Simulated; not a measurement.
Values are calculated unless marked as measured or tabulated.
Fr LXV, 23 electrons, occupied as [Ar] 3d5.

Level of theory: non-relativistic Kohn-Sham, PBE, spin-polarised, spherical densities, point nucleus; open shells are filled with parallel spins first (spin-orbit coupling, left out, can overturn this in heavy ions); relativity is left out, which matters for an element this heavy (a radial shooting solver on a logarithmic mesh with Libxc functionals).

Energy parts (hartree):
| part | energy |
|---|---|
| total | -18379.2511 |
| kinetic | 18378.0532 |
| electron-nucleus | -38865.9835 |
| Hartree | 2337.8089 |
| exchange-correlation | -229.1297 |

Orbitals (lengths in bohr, moments of r in powers of bohr; r(max) is where P^2 peaks):
orbital  occ.  eigenvalue (hartree)      <r>   r(max)  <1/r>
1s up       1             -3451.932  0.01739  0.01154  86.45
1s down     1             -3451.915  0.01739  0.01154  86.45
2s up       1             -724.5318  0.07252  0.06240  20.56
2s down     1             -723.2310  0.07246  0.06235  20.59
2p up       3             -706.2553  0.06120  0.04832  20.57
2p down     3             -705.3232  0.06112  0.04828  20.60
3s up       1             -283.1312   0.1737   0.1648  8.478
3s down     1             -282.0754   0.1741   0.1650  8.451
3p up       3             -275.3565   0.1641   0.1541  8.436
3p down     3             -274.1757   0.1645   0.1543  8.406
3d up       5             -262.1523   0.1413   0.1192  8.342
3d down     0             -260.5500   0.1417   0.1195  8.323

The highest occupied level is 3d up at -7133.5 eV. The spin density at the nucleus is -21.29 e/bohr^3 (1s -4.25, 2s -60.89, 3s 43.84). Spin moment in Bohr magnetons: 5. Summed over all electrons, <r^2> = 0.4104 bohr^2, which gives a Langevin (diamagnetic) susceptibility term of -0.325 x 10^-6 cm^3/mol. For comparison, the ionisation energy in NIST's Atomic Spectra Database is 7172 eV (theoretical). In exact Kohn-Sham theory the highest level is minus the ionisation energy, but local and semilocal functionals leave it too shallow, through self-interaction and a potential that decays too fast; potentials with the right tail come closer. The electron density at the nucleus is 4.728e+05 e/bohr^3.

The calculation behind this took 0.1 s of wall time on one thread (processor not recorded).
